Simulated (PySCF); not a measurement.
## Two-component Hartree-Fock for Fm⁹⁴⁺ (fermium, charge +94)

Start: [He] 2s2 2p2; 2p1/2 filled at m_j = -1/2, +1/2. Calculated with PySCF 2.14 in an even-tempered Gaussian basis (16 s from 100 bohr⁻², ratio 2.4; 14 p from 130 bohr⁻², ratio 2.4; 5 d from 430 bohr⁻², ratio 2.6; 4 f from 640 bohr⁻², ratio 2.6): generalised Hartree-Fock with the X2C-1e Hamiltonian and a Gaussian nucleus; one run each with spin-orbit coupling (SO) switched off, then screened by Boettger's factors.

```
spinor shell  electrons  ε, spin-free (eV)  ε, screened SO (eV)  weight of nominal j (screened SO)  rms radius, screened SO (bohr)
       1s1/2          2          -155787.1            -155517.7                              1.000                          0.0133
       2s1/2          2           -39082.1             -38997.9                              1.000                          0.0528
       2p1/2          2           -33953.2             -38520.9                              1.000                          0.0436
```

```
   quantity     spin-free   screened SO
E (hartree)  -17230.34983  -17571.53303
        M_J             0             0
       ⟨J²⟩         2.000         0.000
       ⟨L²⟩         2.000         1.333
       ⟨S²⟩         2.000         1.333
```

Breit and QED terms are absent; they matter most for the inner s and p1/2 levels.

Densities and radii are taken from the X2C orbitals without a picture-change correction, which distorts them close to the nucleus.

Without spin-orbit coupling the j labels of p, d and f shells carry no meaning; the spin-free column gives the mean over the occupied spinors of each nl shell.

Of two timed runs behind this, the shorter took 5.7 s of wall time and the longer 9.8 s, on one thread of Arm Neoverse V1. The hosts were shared with other jobs. Work shared with other runs, such as the integrals, isn't counted.
